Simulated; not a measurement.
The radon ion Rn67+, 19 electrons, occupied as [Ar] 3d1.

Method: Dirac Kohn-Sham, relativistic LDA (MacDonald-Vosko exchange, VWN5 correlation), spin-unpolarised, spherical densities, finite nucleus; open shells fill j = l - 1/2 first; Fermi nuclear charge, rms radius 5.6915 fm; computed with a radial shooting solver on a logarithmic mesh with Libxc functionals.

Energy parts (eV):
total: -502985.02
kinetic: 614166.77
electron-nucleus: -1165599.94
Hartree: 52946.58
exchange-correlation: -4498.43

Orbitals (lengths in bohr, moments of r in powers of bohr; r(max) is where P^2 peaks):
[
 {"orbital": "1s1/2", "occ.": "2", "eigenvalue (eV)": "-103013.0", "r(max)": "0.009179"},
 {"orbital": "2s1/2", "occ.": "2", "eigenvalue (eV)": "-23036.78", "r(max)": "0.05374"},
 {"orbital": "2p1/2", "occ.": "2", "eigenvalue (eV)": "-22431.26", "r(max)": "0.03894"},
 {"orbital": "2p3/2", "occ.": "4", "eigenvalue (eV)": "-19682.75", "r(max)": "0.04699"},
 {"orbital": "3s1/2", "occ.": "2", "eigenvalue (eV)": "-8981.393", "r(max)": "0.1463"},
 {"orbital": "3p1/2", "occ.": "2", "eigenvalue (eV)": "-8747.623", "r(max)": "0.1352"},
 {"orbital": "3p3/2", "occ.": "4", "eigenvalue (eV)": "-8028.570", "r(max)": "0.1497"},
 {"orbital": "3d3/2", "occ.": "1", "eigenvalue (eV)": "-7710.909", "r(max)": "0.1138"},
 {"orbital": "3d5/2", "occ.": "0", "eigenvalue (eV)": "-7549.692", "r(max)": "0.1177"},
 {"orbital": "4s1/2", "occ.": "0", "eigenvalue (eV)": "-4693.639", "r(max)": "0.2947"},
 {"orbital": "4p1/2", "occ.": "0", "eigenvalue (eV)": "-4592.100", "r(max)": "0.2864"},
 {"orbital": "4p3/2", "occ.": "0", "eigenvalue (eV)": "-4314.452", "r(max)": "0.3074"}
]

The highest occupied level is 3d3/2 at -7710.9 eV. The density falls to 0.001 e/bohr^3 at r = 0.50 bohr. Summed over all electrons, <r^2> = 0.2738 bohr^2, which gives a Langevin (diamagnetic) susceptibility term of -0.217 x 10^-6 cm^3/mol. For comparison, the ionisation energy in NIST's Atomic Spectra Database is 7800 eV (theoretical). In exact Kohn-Sham theory the highest level is minus the ionisation energy, but local and semilocal functionals leave it too shallow, through self-interaction and a potential that decays too fast; potentials with the right tail come closer. The electron density at the nucleus is 3.682e+06 e/bohr^3.

Beside tabulated values, note that spin-unpolarised runs miss the spin-polarisation part of the exchange energy of open shells.

Time and hardware: the calculation behind this took 0.07 s of wall time on one thread (processor not recorded).
